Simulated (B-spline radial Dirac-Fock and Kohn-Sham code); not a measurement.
## Energy-loss ionisation edge N5 of Bh

System: neutral bohrium, [Rn] 5f14 6d5 7s2 (predicted ground configuration). Method: the first Born approximation with generalised oscillator strengths from a Dirac-Hartree-Slater potential (longitudinal and transverse terms; continuum final states only, so no white lines or fine structure). Computed with a radial B-spline solver. The edge is taken at 1284.1 eV (orbital energy of the model).

Partial cross sections σ(β, Δ) in barn, integrated over a window Δ above the edge and up to the collection semi-angle β, for parallel illumination:

```
E₀ (kV)  β (mrad)  Δ = 25 eV  Δ = 50 eV  Δ = 100 eV  Δ = 200 eV  Δ = 300 eV
     60         5       5.20       14.8        34.9        70.8        98.8
     60        20       41.7        118         286         610         874
     60        50       86.4        238         595        1380        2050
     80         5       6.77       19.3        45.5        92.3         129
     80        50       80.0        219         550        1300        1930
     80       100        103        269         687        1740        2650
    100         5       8.20       23.4        55.3         112         157
    100        20          ?          ?           ?           ?           ?
    120         5       9.51       27.1        64.3         131         183
    120       100       84.9        223         567        1430        2180
    200         5       13.7       39.4        93.8         192         272
    200        10       27.5       78.8         190         402         578
    300         5       17.5       50.2         120         249         356
    300        20       42.2        118         294         663         977
```

Task: Give the row for 100 kV and 20 mrad.

Result: 44.0 b for 25 eV, 125 b for 50 eV, 304 b for 100 eV, 658 b for 200 eV, 951 b for 300 eV.
